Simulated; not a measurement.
Steps of a relaxation of CH5FGaNO, SMILES `C[O][Ga]([NH2])[F]` with RKS PBE0-D4/def2-TZVP.

```sh
$ dft run in.yaml --threads 4 --pin off --events-out ev --progress --plain --max-ram 10444MiB
```

```yaml
crystal:
  periodic: [false, false, false]
  atoms:
    - {symbol: C, position_ang: [-0.135525, -0.802308, -1.552457]}
    - {symbol: O, position_ang: [-0.215996, -1.330249, -0.243672]}
    - {symbol: Ga, position_ang: [-0.033848, -0.286877, 1.202896]}
    - {symbol: N, position_ang: [0.103596, 1.530685, 1.203557]}
    - {symbol: F, position_ang: [-0.204266, -1.131601, 2.740830]}
    - {symbol: H, position_ang: [-0.604972, 0.204763, -1.663814]}
    - {symbol: H, position_ang: [0.917698, -0.723237, -1.912978]}
    - {symbol: H, position_ang: [-0.668580, -1.487785, -2.247034]}
    - {symbol: H, position_ang: [0.531505, 1.995783, 0.399535]}
    - {symbol: H, position_ang: [0.393389, 1.979626, 2.076039]}
basis:
  gaussian: {orbitals: def2-TZVP}
hamiltonian: {xc: pbe0, dispersion: d4}
relax: {f_tol: 0.005, max_steps: 150}
```

Positions (Å) and forces (eV/Å) along the path, 15 of 23 steps:

```xyz
10
step=1 energy=-59741.1191 eV
C    -0.136   -0.802   -1.552    0.019    0.123   -0.436
O    -0.216   -1.330   -0.244    0.106    0.455    0.119
Ga   -0.034   -0.287    1.203   -0.143   -0.220   -0.096
N     0.104    1.531    1.204    0.444    0.231    0.054
F    -0.204   -1.132    2.741    0.066    0.233   -0.421
H    -0.605    0.205   -1.664    0.221   -0.516    0.137
H     0.918   -0.723   -1.913   -0.522   -0.061    0.270
H    -0.669   -1.488   -2.247    0.255    0.320    0.411
H     0.532    1.996    0.400   -0.271   -0.294    0.519
H     0.393    1.980    2.076   -0.174   -0.271   -0.559
10
step=3 energy=-59741.1606 eV
C    -0.135   -0.791   -1.542    0.022   -0.017    0.014
O    -0.211   -1.320   -0.242    0.029   -0.007    0.092
Ga   -0.022   -0.290    1.183   -0.163   -0.040    0.072
N     0.113    1.514    1.189    0.036   -0.117    0.005
F    -0.216   -1.122    2.708    0.054    0.033   -0.051
H    -0.600    0.196   -1.633   -0.043    0.081   -0.013
H     0.903   -0.711   -1.881    0.077    0.008   -0.050
H    -0.658   -1.467   -2.220   -0.039   -0.053   -0.065
H     0.515    1.980    0.395    0.023    0.060   -0.087
H     0.394    1.961    2.045    0.004    0.052    0.083
10
step=5 energy=-59741.1645 eV
C    -0.134   -0.793   -1.545   -0.003   -0.006   -0.010
O    -0.216   -1.317   -0.242   -0.001    0.014    0.005
Ga   -0.051   -0.287    1.186   -0.002    0.005    0.021
N     0.120    1.514    1.194    0.047   -0.037    0.003
F    -0.201   -1.123    2.711   -0.003    0.012   -0.013
H    -0.606    0.194   -1.644   -0.003    0.005    0.000
H     0.906   -0.708   -1.880    0.007    0.001   -0.001
H    -0.651   -1.475   -2.225   -0.002   -0.006   -0.004
H     0.516    1.982    0.395   -0.022    0.006    0.002
H     0.400    1.963    2.052   -0.018    0.006   -0.004
10
step=7 energy=-59741.1659 eV
C    -0.136   -0.792   -1.547    0.008    0.002   -0.003
O    -0.226   -1.311   -0.242   -0.007   -0.010   -0.010
Ga   -0.050   -0.289    1.190   -0.005   -0.009    0.006
N     0.152    1.503    1.201    0.005   -0.017   -0.016
F    -0.208   -1.128    2.713    0.001    0.005   -0.005
H    -0.615    0.190   -1.656   -0.001   -0.002    0.006
H     0.908   -0.701   -1.873   -0.003    0.002    0.001
H    -0.640   -1.483   -2.228    0.000   -0.002    0.002
H     0.496    1.988    0.389   -0.001    0.016    0.018
H     0.404    1.972    2.055    0.004    0.017    0.000
10
step=8 energy=-59741.1661 eV
C    -0.137   -0.793   -1.547   -0.004   -0.003   -0.003
O    -0.231   -1.312   -0.243   -0.002   -0.005    0.002
Ga   -0.050   -0.291    1.189    0.000   -0.003   -0.007
N     0.165    1.499    1.202    0.000   -0.001    0.012
F    -0.212   -1.127    2.712    0.000    0.000    0.004
H    -0.622    0.186   -1.658    0.000    0.001   -0.001
H     0.907   -0.695   -1.868    0.001    0.002    0.001
H    -0.634   -1.487   -2.231    0.002    0.002    0.001
H     0.491    1.995    0.390    0.004    0.009   -0.006
H     0.405    1.974    2.056   -0.002   -0.002   -0.005
10
step=11 energy=-59741.1662 eV
C    -0.139   -0.794   -1.547    0.000    0.002    0.000
O    -0.237   -1.313   -0.243    0.000   -0.001   -0.001
Ga   -0.051   -0.291    1.188    0.000   -0.001    0.000
N     0.172    1.498    1.202    0.001    0.004    0.002
F    -0.214   -1.124    2.712    0.000    0.000   -0.001
H    -0.635    0.179   -1.662    0.000   -0.002   -0.001
H     0.906   -0.683   -1.862   -0.001    0.001    0.001
H    -0.623   -1.494   -2.234    0.000    0.000    0.000
H     0.496    1.998    0.392    0.000   -0.001   -0.001
H     0.408    1.972    2.058    0.000   -0.001    0.000
10
step=12 energy=-59741.1662 eV
C    -0.145   -0.794   -1.549   -0.006    0.010   -0.020
O    -0.248   -1.310   -0.244    0.003   -0.003   -0.008
Ga   -0.054   -0.288    1.186   -0.005   -0.010    0.011
N     0.187    1.497    1.204   -0.003    0.003    0.021
F    -0.228   -1.120    2.711    0.001    0.004   -0.009
H    -0.681    0.157   -1.677    0.022   -0.034   -0.001
H     0.901   -0.640   -1.845   -0.035   -0.002    0.006
H    -0.586   -1.518   -2.240    0.017    0.027    0.020
H     0.512    1.998    0.396    0.006    0.006   -0.016
H     0.424    1.968    2.061    0.000    0.000   -0.004
10
step=13 energy=-59741.1663 eV
C    -0.144   -0.794   -1.548   -0.003    0.005   -0.013
O    -0.246   -1.311   -0.243   -0.003    0.001   -0.005
Ga   -0.057   -0.289    1.187    0.015   -0.003    0.006
N     0.185    1.497    1.203   -0.003    0.002    0.004
F    -0.225   -1.121    2.711   -0.005    0.003   -0.004
H    -0.675    0.160   -1.675    0.008   -0.014    0.001
H     0.901   -0.644   -1.846   -0.013   -0.001    0.005
H    -0.590   -1.515   -2.240    0.007    0.010    0.010
H     0.512    1.997    0.394   -0.001   -0.001   -0.004
H     0.423    1.968    2.060    0.000   -0.001    0.000
10
step=14 energy=-59741.1663 eV
C    -0.145   -0.793   -1.547    0.000    0.000    0.002
O    -0.248   -1.311   -0.243    0.000    0.000   -0.001
Ga   -0.055   -0.289    1.188    0.000   -0.001    0.000
N     0.186    1.496    1.203    0.000    0.000    0.000
F    -0.228   -1.122    2.711    0.000    0.000    0.000
H    -0.680    0.157   -1.675   -0.001    0.000    0.000
H     0.900   -0.638   -1.843    0.000    0.001    0.000
H    -0.585   -1.516   -2.240    0.001    0.000    0.001
H     0.512    1.994    0.392    0.000    0.000    0.000
H     0.426    1.969    2.058    0.001    0.000    0.000
10
step=15 energy=-59741.1663 eV
C    -0.147   -0.792   -1.547    0.001    0.000    0.000
O    -0.252   -1.310   -0.243    0.000    0.000    0.000
Ga   -0.056   -0.289    1.188   -0.003   -0.001   -0.001
N     0.191    1.496    1.203    0.000   -0.001   -0.001
F    -0.234   -1.121    2.712    0.001    0.000    0.000
H    -0.697    0.149   -1.680    0.004   -0.006   -0.002
H     0.898   -0.621   -1.836   -0.008    0.000    0.000
H    -0.570   -1.523   -2.242    0.004    0.006    0.004
H     0.517    1.992    0.392    0.001    0.001    0.000
H     0.434    1.967    2.058    0.001    0.001    0.000
10
step=16 energy=-59741.1664 eV
C    -0.150   -0.791   -1.547    0.002    0.000   -0.007
O    -0.257   -1.309   -0.243    0.001    0.002    0.000
Ga   -0.059   -0.289    1.188   -0.003    0.001   -0.003
N     0.197    1.495    1.202    0.001   -0.002   -0.004
F    -0.241   -1.120    2.712    0.001    0.000    0.001
H    -0.718    0.139   -1.685    0.009   -0.012   -0.001
H     0.894   -0.598   -1.827   -0.017   -0.001    0.001
H    -0.551   -1.532   -2.244    0.007    0.014    0.009
H     0.524    1.989    0.390    0.000    0.000    0.003
H     0.443    1.966    2.057    0.000    0.001    0.000
10
step=18 energy=-59741.1664 eV
C    -0.151   -0.790   -1.546    0.001    0.001   -0.005
O    -0.258   -1.309   -0.243   -0.001    0.001    0.001
Ga   -0.060   -0.290    1.188    0.000    0.001   -0.002
N     0.200    1.494    1.202    0.001   -0.001   -0.001
F    -0.245   -1.119    2.712    0.000    0.000    0.001
H    -0.730    0.132   -1.688    0.001   -0.003    0.001
H     0.891   -0.585   -1.822   -0.003   -0.001    0.001
H    -0.541   -1.535   -2.245    0.002    0.002    0.003
H     0.530    1.986    0.389    0.000    0.001    0.001
H     0.447    1.965    2.055    0.000   -0.001    0.000
10
step=19 energy=-59741.1664 eV
C    -0.153   -0.790   -1.546    0.000    0.002   -0.006
O    -0.260   -1.309   -0.243   -0.001    0.000    0.001
Ga   -0.061   -0.290    1.188    0.001    0.002    0.000
N     0.203    1.493    1.201    0.001   -0.001    0.000
F    -0.249   -1.118    2.712    0.000    0.000    0.000
H    -0.740    0.127   -1.690    0.001   -0.003    0.001
H     0.889   -0.574   -1.818   -0.002   -0.001    0.001
H    -0.531   -1.539   -2.246    0.001    0.001    0.002
H     0.534    1.985    0.389   -0.001    0.001    0.000
H     0.451    1.964    2.055    0.000   -0.001    0.000
10
step=21 energy=-59741.1664 eV rejected
C    -0.156   -0.789   -1.546   -0.001    0.002   -0.013
O    -0.269   -1.308   -0.243   -0.002   -0.001    0.003
Ga   -0.066   -0.289    1.188    0.009   -0.001    0.002
N     0.212    1.492    1.202   -0.001    0.000    0.002
F    -0.256   -1.116    2.712   -0.003    0.002   -0.002
H    -0.767    0.111   -1.700    0.011   -0.014   -0.002
H     0.883   -0.545   -1.804   -0.018   -0.003    0.002
H    -0.504   -1.551   -2.249    0.006    0.015    0.010
H     0.543    1.983    0.389   -0.001   -0.001    0.000
H     0.465    1.961    2.055   -0.001   -0.001   -0.001
10
step=23 energy=-59741.1664 eV
C    -0.155   -0.789   -1.546    0.000    0.001   -0.004
O    -0.266   -1.308   -0.243    0.000    0.000    0.002
Ga   -0.063   -0.289    1.188    0.001    0.001    0.000
N     0.209    1.492    1.202    0.001   -0.001    0.001
F    -0.255   -1.117    2.712    0.000    0.000   -0.001
H    -0.758    0.116   -1.697    0.002   -0.003    0.000
H     0.884   -0.555   -1.809   -0.003   -0.001    0.001
H    -0.514   -1.547   -2.248    0.001    0.002    0.002
H     0.540    1.983    0.389    0.000    0.000    0.000
H     0.459    1.962    2.055   -0.001   -0.001    0.000
```

It took 69 s on 4 threads of an Arm Neoverse V2 on a shared host, with 0.58 GiB of host memory at the peak.
